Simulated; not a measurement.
Values are calculated unless marked as measured or tabulated.
Species: Np V. Configuration: [Rn] 5f3.

Level of theory: Dirac Kohn-Sham, exchange-only B88, spin-unpolarised, spherical densities, finite nucleus; open shells are shared between the two j in proportion to 2j + 1; Fermi nuclear charge, rms radius 5.7436 fm (a radial shooting solver on a logarithmic mesh with Libxc functionals).

Energy parts (hartree):
| part | energy |
|---|---|
| total | -28853.7415 |
| kinetic | 35497.2872 |
| electron-nucleus | -74483.2184 |
| Hartree | 10615.3541 |
| exchange | -483.1644 |

Orbitals (lengths in bohr, moments of r in powers of bohr; r(max) is where P^2 peaks; r(90%) holds 90 % of the orbital's charge):
orbital     occ.  eigenvalue (hartree)       <r^4>    r(max)  r(90%)
1s1/2          2             -4365.177   1.853e-07  0.007972  0.0249
2s1/2          2             -819.8425  0.00002500   0.04778  0.0881
2p1/2          2             -791.7972  0.00001422   0.03397  0.0762
2p3/2          4             -643.3474  0.00002734   0.04303  0.0899
3s1/2          2             -208.7642   0.0008884    0.1349   0.214
3p1/2          2             -195.8023   0.0007505    0.1247   0.206
3p3/2          4             -161.5032    0.001208    0.1427   0.232
3d3/2          4             -140.7134   0.0007625    0.1096   0.207
3d5/2          6             -133.7933   0.0008734    0.1144   0.214
4s1/2          2             -54.58966     0.01794    0.3000   0.451
4p1/2          2             -48.69096     0.01819    0.2957   0.453
4p3/2          4             -39.69835     0.02801    0.3305   0.505
4d3/2          4             -30.23677     0.02922    0.3181   0.512
4d5/2          6             -28.58779     0.03290    0.3280   0.527
4f5/2          6             -16.14710     0.03446    0.2783   0.534
4f7/2          8             -15.71326     0.03650    0.2826   0.542
5s1/2          2             -13.28809      0.3190    0.6217   0.922
5p1/2          2             -10.97026      0.3806    0.6387   0.965
5p3/2          4              -8.80619      0.5900    0.7105    1.08
5d3/2          4              -5.38966      0.9812    0.7655    1.23
5d5/2          6              -5.06588       1.116    0.7888    1.27
5f5/2    1.28571              -1.48655       6.880    0.9950    1.99
5f7/2    1.71429              -1.44619       7.495     1.013    2.04
6s1/2          2              -3.12801       7.013     1.310    2.00
6p1/2          2              -2.42929       10.60     1.420    2.22
6p3/2          4              -2.03995       17.06     1.599    2.50

The highest occupied level is 5f7/2 at -39.353 eV. The density falls to 0.001 e/bohr^3 at r = 3.42 bohr.

The run behind this took 0.25 s on one thread (processor not recorded).
